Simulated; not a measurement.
Si3+, configuration [Ne] 3s1.

Calculated with a radial shooting solver on a logarithmic mesh with Libxc functionals: scalar-relativistic Kohn-Sham, r2SCAN, spin-polarised, spherical densities, finite nucleus; open shells are filled with parallel spins first; meta-GGA in the generalised Kohn-Sham scheme; Fermi nuclear charge, rms radius 3.1224 fm.

Energy parts (hartree):
total: -287.86634
kinetic: 288.65992
electron-nucleus: -672.61088
Hartree: 116.05077
exchange-correlation: -19.96615

Orbitals (lengths in bohr, moments of r in powers of bohr; r(max) is where P^2 peaks):
orbital,occ.,eigenvalue (hartree),<r^4>,r(max)
1s up,1,-67.42878,0.0007226,0.07263
1s down,1,-67.42162,0.0007226,0.07263
2s up,1,-6.60976,0.2653,0.4530
2s down,1,-6.60264,0.2636,0.4533
2p up,3,-4.92789,0.2841,0.3876
2p down,3,-4.91757,0.2760,0.3878
3s up,1,-1.49413,22.94,1.635
3p up,0,-1.15433,34.83,1.796
3d up,0,-0.71036,69.95,2.054

The highest occupied level is 3s up at -40.657 eV. The spin density at the nucleus is 7.414 e/bohr^3 (1s 0.203, 2s 0.167, 3s 7.045).

Cost: the run behind this took 0.23 s on one thread (processor not recorded).
